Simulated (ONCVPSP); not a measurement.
## Configuration tests for hafnium (Hf) (ONCV)

ONCVPSP 4.0.1 input, shortened (lines: element, Z, core and valence counts, functional; n l f; lmax; l rc ep ncon nbas qcut; lloc lpopt rc5 dvloc0; l nproj debl; icmod fcfact rcfact), PBE, scalar-relativistic:

```
  Hf 72.00   10    4        4      upf
    1    0    2.00
    2    0    2.00
    2    1    6.00
    3    0    2.00
    3    1    6.00
    3    2   10.00
    4    0    2.00
    4    1    6.00
    4    2   10.00
    4    3   14.00
    5    0    2.00
    5    1    6.00
    5    2    2.00
    6    0    2.00
    2
    0    2.05    0.00    4    8    5.90
    1    1.80    0.00    4    7    8.30
    2    2.85    0.00    4    8    4.50
    4    5    1.70    0.00
    0    2    2.40
    1    2    2.30
    2    3    1.40
    3    4.00    1.55
```

Energies are relative to the spin-unpolarised reference configuration 5s2 5p6 5d2 6s2; without spin polarisation the order of configurations can differ from experiment. Not all tests gave a result: 1 of 4 tests not solved or not reliable.

```
valence configuration  charge  ΔE all-electron (eV)  error AE − PS (meV)
      5s2 5p6 5d2 6s1      +1                 7.977                 -3.3
      5s2 5p6 5d2 6s0      +2                22.157                  -13
  5s2 5p6 5d1 6s2 6p1       0                 1.962                 +8.9
```

The ONCVPSP run behind this took 7.6 s on one thread (processor not recorded).
